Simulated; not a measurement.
The numbers below are computed, except where a source is named.
Question: Valence configurations of neutral radium (all share [Rn]). Code: a radial shooting solver on a logarithmic mesh with Libxc functionals. Model: scalar-relativistic Kohn-Sham, BLYP, spin-polarised, spherical densities, finite nucleus; open shells are filled with parallel spins first (spin-orbit coupling, left out, can overturn this in heavy ions); Fermi nuclear charge, rms radius 5.7211 fm. Order these by energy: 5f1 6d0.5 7p0.5; 7s1 7p1; 7s0.5 7p1.5; 7p2; 6d0.5 7s1.5; 6d1 7s1; 7s2.

Answer: From the lowest, in eV above it: 7s2 0.000; 6d0.5 7s1.5 0.927; 6d1 7s1 1.723; 7s1 7p1 2.119; 7s0.5 7p1.5 3.394; 7p2 4.690; 5f1 6d0.5 7p0.5 6.633. NIST lists [Rn] 7s2 as the ground configuration; this level of theory agrees among the configurations tried. The energies are those of spherical high-spin densities, not of single terms. No valid solution was reached for [Rn] 5f0.5 6d1 7s0.5; [Rn] 5f0.5 6d0.5 7s0.5 7p0.5; [Rn] 5f1 7s1.

Time and hardware: 10 timed runs behind this (3 unconverged or failed) lasted 0.33 to 4 s of wall time each (median 0.36 s), on one thread (processor not recorded).
